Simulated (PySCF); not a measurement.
A small calculation by hand: dipole moment from atomic charges

In(H)(F)2(SH2) (F2H3InS), SMILES S.[InH]([F])[F] (of its parts, which are bonded in the computed structure), neutral, multiplicity 1. Atoms are numbered in the order given.

```xyz
7

In     0.6168    -0.2625     0.0000
H      1.4601    -1.7324     0.0000
F      0.3406     0.9233     1.5620
F      0.3406     0.9233    -1.5620
S     -2.1402    -0.2094     0.0000
H     -1.7864     0.6627     0.9821
H     -1.7864     0.6627    -0.9821
```
Charge 0, spin multiplicity 1.

Coordinates come from a PBE0-D3(BJ)/def2-SVP optimisation. The def2 effective core potentials stand for the cores of In; spin–orbit coupling is left out.

Charges (e) from M06-2X/def2-TZVP in PySCF:

```csv
atom,Mulliken,ESP fit
In1,0.971,1.011
H2,-0.040,-0.187
F3,-0.579,-0.517
F4,-0.579,-0.517
S5,-0.277,-0.205
H6,0.252,0.208
H7,0.252,0.208
```

The dipole moment of the full density is 3.03 D.

Q: What dipole moment does each set of point charges give, and which comes closer to that of the density?

A: 
μ = Σ q r, and 1 e Å = 4.8032 D.
Mulliken: Σ q r = (-0.161, -0.863, 0.000) e Å, |μ| = 4.22 D.
ESP fit: Σ q r = (-0.306, -0.578, 0.000) e Å, |μ| = 3.14 D.
ESP fit comes closer in size. Point charges leave out the atoms' own dipoles (lone pairs, polarised bonds); fits to the potential absorb them, partitions of the density don't.
